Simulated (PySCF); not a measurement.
Isomers of C7H8O. Method: TDDFT CAM-B3LYP/def2-SVPD, vertical, gas phase, core orbitals frozen in the response in PySCF 2.14.0, density-fitted response routines. Geometries: GFN2-xTB; one conformer of each isolated species. Triplets are in the Tamm–Dancoff approximation.

A. `C(/CC)=C/C#CC=O`
B. `C1[C@]2([C@@H]3[C@H]2[C@@H]3C=1)CO`
C. `C/C=C\C1=COC=C1`
D. `O=C[C@@]12C=CC[C@@H]1C2`

Lowest singlet levels (six at most, fewer where fewer were computed) with oscillator strengths:

1. 5.44 eV (f 0.141); 6.09 eV (f 0.006); 6.16 eV (f 0.000); 6.46 eV (f 0.682); 6.62 eV (f 0.005); 6.87 eV (f 0.026); T1 3.30 eV
2. 3.80 eV (f 0.000); 4.45 eV (f 0.000); 4.75 eV (f 0.508); 6.28 eV (f 0.001); 6.94 eV (f 0.129); 7.10 eV (f 0.018); T1 2.96 eV
3. 4.29 eV (f 0.000); 5.69 eV (f 0.025); 6.53 eV (f 0.176); 6.87 eV (f 0.017); 6.93 eV (f 0.131); 7.23 eV (f 0.029); T1 3.74 eV
4. 5.67 eV (f 0.061); 6.52 eV (f 0.028); 6.54 eV (f 0.000); 6.77 eV (f 0.011); 7.07 eV (f 0.003); 7.11 eV (f 0.003); T1 3.62 eV

Problem. Match each spectrum to its molecule.

Solution. 1 = C, 2 = A, 3 = D, 4 = B.
- A: S1 at 3.80 eV, HOMO-1→LUMO (85%), HOMO-1→LUMO+2 (9%); Löwdin shares by element: HOMO carbon 77% or more (atoms not listed hold the other 23%); LUMO carbon 50% or more, oxygen 18% (atoms not listed hold the other 32%); HOMO -8.64 and LUMO -1.27 eV.
- B: S1 at 5.67 eV, HOMO→LUMO (81%), HOMO→LUMO+1 (16%); Löwdin shares by element: HOMO carbon 77% or more (atoms not listed hold the other 23%); LUMO carbon 59% or more (atoms not listed hold the other 41%); HOMO -7.76 and LUMO 1.17 eV.
- C: S1 at 5.44 eV, HOMO→LUMO (96%); Löwdin shares by element: HOMO carbon 68% or more (atoms not listed hold the other 32%); LUMO carbon 67% or more (atoms not listed hold the other 33%); HOMO -7.50 and LUMO 0.58 eV; point group Cs, 1 of its 6 listed states under f = 0.0005.
- D: S1 at 4.29 eV, HOMO-1→LUMO (70%), HOMO→LUMO (19%); Löwdin shares by element: HOMO carbon 68% or more (atoms not listed hold the other 32%); LUMO carbon 50% or more, oxygen 26% (atoms not listed hold the other 24%); HOMO -8.34 and LUMO 0.24 eV.

Run times: 4 timed runs behind this (TDDFT CAM-B3LYP/def2-SVPD; inputs of 16 atoms) took 52 to 88 s of wall time each, on one thread of Arm Neoverse N1 or Intel Xeon at 2.7 GHz (where recorded). Some hosts were shared, so the times are rough.
